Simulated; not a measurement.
The program was given this input:
Input:
```yaml
crystal:
  periodic: [false, false, false]
  atoms:
    - {symbol: F, position_ang: [-0.00000000, -0.00000000, -1.14069843]}
    - {symbol: H, position_ang: [0.00000000, 0.00000000, 0.00000000]}
    - {symbol: F, position_ang: [0.00000000, 0.00000000, 1.14069843]}
basis:
  gaussian:
    orbitals: 6-311+G_2d_p_.json
hamiltonian:
  xc: hf
total_charge: -1
```
The basis file holds 6-311+G(2d,p) in the JSON format of the Basis Set Exchange.

Task: What does this run give for the number of basis functions, total energy?

Result: 
- number of basis functions: 60
- total energy: -199.5667 Eh

A gas-phase anion may not be bound at this level; its values then depend on the basis.
